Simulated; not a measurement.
Reactions of CH5FOSSi (`OC(S)[SiH2]F`).

Calculated with an electronic-structure code (gas phase, PBE0-D4/def2-TZVP geometries, no zero-point term in ΔE). CCSD(T)/CBS adds triple-zeta CCSD(T) − MP2 to the extrapolated MP2 energy (def2 sets, frozen cores). This one scheme is used for every species. DFT in def2-TZVPP. For Ge, Se outer-core shells are correlated without core-valence functions, which leaves a few kJ/mol of doubt a bond. Scalar relativity is left out up to krypton. One conformer a species, not always the lowest.

```
                                                  reaction  CCSD(T)/CBS(def2) (eV)
        `OC(S)[SiH2]F` + `B[SeH]` → `B[Se][SiH2]F` + `OCS`                   -0.59
     `OC(S)[SiH2]F` + `N=C(N)S` → `N=C(S)N[SiH2]F` + `OCS`                   -0.71
 `OC(S)[SiH2]F` + `CO[SiH2]S` → `CO[SiH2]S[SiH2]F` + `OCS`                   -0.73
   `OC(S)[SiH2]F` + `O[SiH3]` → `OC(S)O[SiH3]` + `F[SiH3]`                    0.52
                 `OC(S)[SiH2]F` + H–F → `F[SiH2]F` + `OCS`                   -1.52
`OC(S)[SiH2]F` + `[OH][GeH3]` → `F[SiH2][O][GeH3]` + `OCS`                       ?
     `OC(S)[SiH2]F` + `C1=NCC1` → `F[SiH2]C1C=NC1` + `OCS`                       ?
```

Problem. Fill in the missing values. (An estimate is asked.)

Solution. The program gave: `OC(S)[SiH2]F` + `[OH][GeH3]` → `F[SiH2][O][GeH3]` + `OCS`: -1.33 eV; `OC(S)[SiH2]F` + `C1=NCC1` → `F[SiH2]C1C=NC1` + `OCS`: -0.01 eV.

Largest T1 diagnostic: 0.014, for `N=C(N)S`.

Wall times of runs on species here (2 to 13 atoms): PBE0-D4/def2-TZVPP single point (17 runs), 0.15 to 4.1 s each on 2 to 4 threads, plus one NVIDIA H100 GPU for one of the runs; PBE0-D4/def2-TZVP vibrational analysis (12 runs), 1.2 s to 2.9 min each on 2 to 4 threads, plus one NVIDIA H100 GPU for one of the runs. They ran on various AMD EPYC, Arm Neoverse and Intel Xeon processors (where recorded). Some hosts and some GPUs were shared, and the program was a development build.
